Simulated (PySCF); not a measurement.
Compound: C₄H₇O₃ (charge -1).
Atom-mapped SMILES: `[CH3:1][CH:2]([CH3:3])[O:4][C:5](=[O:6])[O-:7]` (hydrogens: H8, H9, H10 on C1; H11 on C2; H12, H13, H14 on C3)

Structure optimised with GFN2-xTB, isolated species.

Problem. What internal coordinates does the optimisation give?

Solution. 
```
                  bond  length (pm)          order
          C1–C2, C2–C3        153.4         single
                 C2–O4        139.5         single
                 O4–C5        147.9         single
          C5=O6, C5–O7        122.0  double/single
C1–H8 and 5 like bonds        108.9         single
                C2–H11        110.4         single
```

Bonds in one row agree within 1 pm and their mean is given. Orders are formal, as drawn. A selection of angles:
```
    angle  degrees
 C2–C1–H8    110.5
 H8–C1–H9    109.1
H9–C1–H10    108.5
 C1–C2–C3    110.4
 C1–C2–O4    110.3
C1–C2–H11    109.0
O4–C2–H11    107.8
C2–C3–H14    110.6
 C2–O4–C5    117.3
 O4–C5–O6    116.0
 O4–C5–O7    111.3
 O6–C5–O7    132.7
```

Torsions: C1–C2–O4–C5 -119° (anticlinal); C2–O4–C5–O6 0° (synperiplanar).

C5 (carbonate carbon) is planar (angles 132.7°, 116.0° and 111.3°, sum 360.0°, 0.00 Å off the plane of its three neighbours). The C–O distances run from 1.217 Å (C5–O7, drawn single in one of several resonance forms) to 1.479 Å (O4–C5, drawn single), a spread of 0.262 Å. Of the pairs four or more bonds apart, O6···H11 is among the closest relative to their van der Waals radii: 2.09 Å, 77 % of the sum of Bondi's values.

Point group: Cs (every atom within 0.08 Å of its image). Whether it is a minimum is left open (no frequencies).

One conformer stands for the species.

The numbers are calculated, not measured.

Cost: the TDDFT B3LYP/def2-SVPD run behind this (14 atoms in its input) took 34 s on one thread of Arm Neoverse V2, with a peak memory of 0.77 GiB. The host was shared with other jobs.
